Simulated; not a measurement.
The numbers below are computed, except where a source is named.
All-electron atom: Mc I in [Rn] 5f14 6d10 7s2 7p3 (a chosen configuration; the ground configuration is not known). Level of theory: scalar-relativistic Kohn-Sham, PBE, spin-polarised, spherical densities, point nucleus; open shells are filled with parallel spins first (spin-orbit coupling, left out, can overturn this in heavy ions) (a radial shooting solver on a logarithmic mesh with Libxc functionals).

Normalised radial functions P(r) = r R(r), r in bohr:

```
   r/bohr * 7s up (the largest magnitude, 0.83, reaches the edge; | marks zero)
 0.001583                             |  *
  0.00218                             |  *
 0.003003                             |  *
 0.004135                             | *
 0.005695                             | *
 0.007842                             |*
  0.01089                            *|
  0.01499                           * |
  0.02065                         *   |
  0.02843                          *  |
  0.03916                            *|
  0.05392                             |  *
  0.07485                             |    *
   0.1031                             |*
    0.142                       *     |
   0.1955                       *     |
   0.2692                             |    *
   0.3708                             |        *
   0.5106                         *   |
   0.7088               *             |
   0.9761                           * |
    1.344                             |                  *
    1.851                             |                          *
    2.549                             |                   *
    3.511                             |        *
    4.873                             | *
    6.711                             *
    9.242                             *
```

7s up: eigenvalue -19.172 eV, 6 radial nodes at r = 0.00924, 0.0417, 0.110, 0.237, 0.477, 1.00 bohr, <r> = 2.05 bohr, 90 % of the charge inside 2.96 bohr.

Timing: the run behind this took 0.57 s of wall time on one thread (processor not recorded).
